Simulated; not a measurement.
Isolated molecules relaxed with PBE0-D4/def2-TZVP; ΔE leaves out vibrations. CBS: MP2 limit from def2 TZ/QZ plus the TZ coupled-cluster correction, frozen cores. Functionals use def2-TZVPP. B3LYP here is the variant with VWN-RPA as its local correlation; programs differ in this. HSE06 is defined as in plane-wave codes. def2 core potentials past Kr. For Zr outer-core shells are correlated without core-valence functions, which leaves a few kJ/mol of doubt a bond. Each species was taken in one conformer, which may not be the lowest.

Consider the redistribution: `[NH2][Zr]([OH])([OH])[Cl]` + `[NH2][AlH][CH2][SiH3]` → `[NH2][Zr]([NH2])([OH])[OH]` + `[SiH3][CH2][AlH][Cl]`.

```json
{"level": "PBE-D4", "ΔE (kJ/mol)": "44.8", "difference from CCSD(T)/CBS": "-0.1"}
{"level": "revPBE-D4", "ΔE (kJ/mol)": "43.2", "difference from CCSD(T)/CBS": "-1.7"}
{"level": "BLYP-D4", "ΔE (kJ/mol)": "45.9", "difference from CCSD(T)/CBS": "1.0"}
{"level": "r2SCAN-D4", "ΔE (kJ/mol)": "48.9", "difference from CCSD(T)/CBS": "4.0"}
{"level": "B97M-V", "ΔE (kJ/mol)": "53.0", "difference from CCSD(T)/CBS": "8.1"}
{"level": "PBE0-D4", "ΔE (kJ/mol)": "46.2", "difference from CCSD(T)/CBS": "1.3"}
{"level": "B3LYP-D4", "ΔE (kJ/mol)": "47.3", "difference from CCSD(T)/CBS": "2.4"}
{"level": "r2SCANh-D4", "ΔE (kJ/mol)": "48.9", "difference from CCSD(T)/CBS": "4.0"}
{"level": "HSE06-D4", "ΔE (kJ/mol)": "46.1", "difference from CCSD(T)/CBS": "1.2"}
{"level": "BHLYP-D4", "ΔE (kJ/mol)": "49.2", "difference from CCSD(T)/CBS": "4.3"}
{"level": "CAM-B3LYP-D4", "ΔE (kJ/mol)": "48.8", "difference from CCSD(T)/CBS": "3.9"}
{"level": "ωB97X-V", "ΔE (kJ/mol)": "46.6", "difference from CCSD(T)/CBS": "1.7"}
{"level": "ωB97M-V", "ΔE (kJ/mol)": "46.5", "difference from CCSD(T)/CBS": "1.6"}
{"level": "B2PLYP", "ΔE (kJ/mol)": "47.5", "difference from CCSD(T)/CBS": "2.6"}
{"level": "PBE-QIDH", "ΔE (kJ/mol)": "47.4", "difference from CCSD(T)/CBS": "2.5"}
{"level": "PBE", "ΔE (kJ/mol)": "44.5", "difference from CCSD(T)/CBS": "-0.4"}
{"level": "revPBE", "ΔE (kJ/mol)": "42.1", "difference from CCSD(T)/CBS": "-2.8"}
{"level": "BLYP", "ΔE (kJ/mol)": "45.1", "difference from CCSD(T)/CBS": "0.2"}
{"level": "r2SCAN", "ΔE (kJ/mol)": "48.8", "difference from CCSD(T)/CBS": "3.9"}
{"level": "PBE0", "ΔE (kJ/mol)": "45.9", "difference from CCSD(T)/CBS": "1.0"}
{"level": "B3LYP", "ΔE (kJ/mol)": "46.8", "difference from CCSD(T)/CBS": "1.9"}
{"level": "r2SCAN0", "ΔE (kJ/mol)": "48.8", "difference from CCSD(T)/CBS": "3.9"}
{"level": "HSE06", "ΔE (kJ/mol)": "45.8", "difference from CCSD(T)/CBS": "0.9"}
{"level": "BHLYP", "ΔE (kJ/mol)": "48.7", "difference from CCSD(T)/CBS": "3.8"}
{"level": "CAM-B3LYP", "ΔE (kJ/mol)": "48.5", "difference from CCSD(T)/CBS": "3.6"}
{"level": "LC-ωPBE", "ΔE (kJ/mol)": "46.9", "difference from CCSD(T)/CBS": "2.0"}
{"level": "RPA@PBE/def2-TZVPP", "ΔE (kJ/mol)": "44.3", "difference from CCSD(T)/CBS": "-0.6"}
{"level": "MP2/def2-SVP", "ΔE (kJ/mol)": "49.4", "difference from CCSD(T)/CBS": "4.5"}
{"level": "CCSD/def2-SVP", "ΔE (kJ/mol)": "47.4", "difference from CCSD(T)/CBS": "2.5"}
{"level": "CCSD(T)/def2-SVP", "ΔE (kJ/mol)": "48.4", "difference from CCSD(T)/CBS": "3.5"}
{"level": "HF/def2-TZVPP", "ΔE (kJ/mol)": "49.0", "difference from CCSD(T)/CBS": "4.1"}
{"level": "MP2/def2-TZVPP", "ΔE (kJ/mol)": "46.7", "difference from CCSD(T)/CBS": "1.8"}
{"level": "SCS-MP2/def2-TZVPP", "ΔE (kJ/mol)": "46.2", "difference from CCSD(T)/CBS": "1.3"}
{"level": "CCSD(T)/def2-TZVPP", "ΔE (kJ/mol)": "46.1", "difference from CCSD(T)/CBS": "1.2"}
{"level": "HF/def2-QZVPP", "ΔE (kJ/mol)": "49.7", "difference from CCSD(T)/CBS": "4.8"}
{"level": "MP2/def2-QZVPP", "ΔE (kJ/mol)": "46.3", "difference from CCSD(T)/CBS": "1.4"}
{"level": "SCS-MP2/def2-QZVPP", "ΔE (kJ/mol)": "45.7", "difference from CCSD(T)/CBS": "0.8"}
{"level": "HF/CBS(def2)", "ΔE (kJ/mol)": "49.8", "difference from CCSD(T)/CBS": "4.9"}
{"level": "MP2/CBS(def2)", "ΔE (kJ/mol)": "45.6", "difference from CCSD(T)/CBS": "0.7"}
{"level": "CCSD/CBS(def2)", "ΔE (kJ/mol)": "44.2", "difference from CCSD(T)/CBS": "-0.7"}
{"level": "CCSD(T)/CBS", "ΔE (kJ/mol)": "44.9", "difference from CCSD(T)/CBS": "0"}
```

Largest T1 diagnostic among the species: 0.016.

From BLYP to BHLYP (50 % exact exchange), in def2-TZVPP and without D4, ΔE moves by +3.6 kJ/mol. At CCSD(T), def2-SVP lies +3.5 kJ/mol from the extrapolated value and def2-TZVPP +1.2 kJ/mol. Leaving LDA and LC-ωPBE aside and taking each functional with its dispersion term where it has one, the values spread over 9.7 kJ/mol, from revPBE-D4 to B97M-V. LDA lies +5.9 kJ/mol from PBE without D4.

CCSD(T)/CBS has its own doubt, a few kJ/mol and more with outer-core shells, so smaller differences from it don't rank the levels.

Wall times of runs on species here (9 to 12 atoms): revPBE-D4/def2-TZVPP single point (4 runs), 1.2 to 5.5 s each; LC-wPBE/def2-TZVPP single point (4 runs), 1.6 to 7 s each; r2SCAN-D4/def2-TZVPP single point (4 runs), 2.7 to 11 s each; r2SCANh-D4/def2-TZVPP single point (4 runs), 2.8 to 13 s each; MP2/def2-QZVPP single point (4 runs), 9 to 47 s each; CCSD(T)/def2-TZVPP single point (4 runs), 60 s to 6.6 min each. They ran on 2 to 4 threads of various AMD EPYC, Arm Neoverse and Intel Xeon processors. The hosts were shared with other jobs. The program was a development build.
